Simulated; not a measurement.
Values are calculated unless marked as measured or tabulated.
Task: The table gives one normalised radial function P(r) = r R(r) of Np in [Rn] 5f4 6d1 7s2 (r in bohr). Level of theory: non-relativistic Kohn-Sham, revPBE, spin-polarised, spherical densities, point nucleus; open shells are filled with parallel spins first (spin-orbit coupling, left out, can overturn this in heavy ions); relativity is left out, which matters for an element this heavy (a radial shooting solver on a logarithmic mesh with Libxc functionals).

r	P
0.0008759	0.0078
0.001216	0.0105
0.001688	0.0139
0.002325	0.0180
0.003227	0.0228
0.00448	0.0277
0.006169	0.0317
0.008564	0.0329
0.01189	0.0284
0.0165	0.0149
0.02273	-0.0079
0.03155	-0.0360
0.0438	-0.0530
0.0608	-0.0361
0.08372	0.0190
0.1162	0.0718
0.1613	0.0438
0.224	-0.0625
0.3084	-0.0972
0.4282	0.0347
0.5944	0.1496
0.8186	0.0249
1.136	-0.2010
1.577	-0.1921
2.19	0.0991
3.016	0.4046
4.186	0.5258
5.811	0.4033
8.067	0.1865
11.11	0.0540
15.42	0.0075

Which n and l does it have? It may be an empty orbital.

Result: n = 7, l = 0: the number of nodes gives n - l - 1 = 6, the rise at small r (about r^(l+1)) gives l, and the extent must fit the shell. The curve is that of 7s down; the table hardly tells the two spins apart. 7s down: eigenvalue -3.200 eV, 6 radial nodes at r = 0.0206, 0.0761, 0.187, 0.401, 0.847, 1.99 bohr, <r> = 4.80 bohr, 90 % of the charge inside 7.00 bohr.

Run time: the calculation behind this needed 0.3 s of wall time on one thread of Intel Xeon Platinum 8488C. The host was shared with other jobs, which can slow a run.
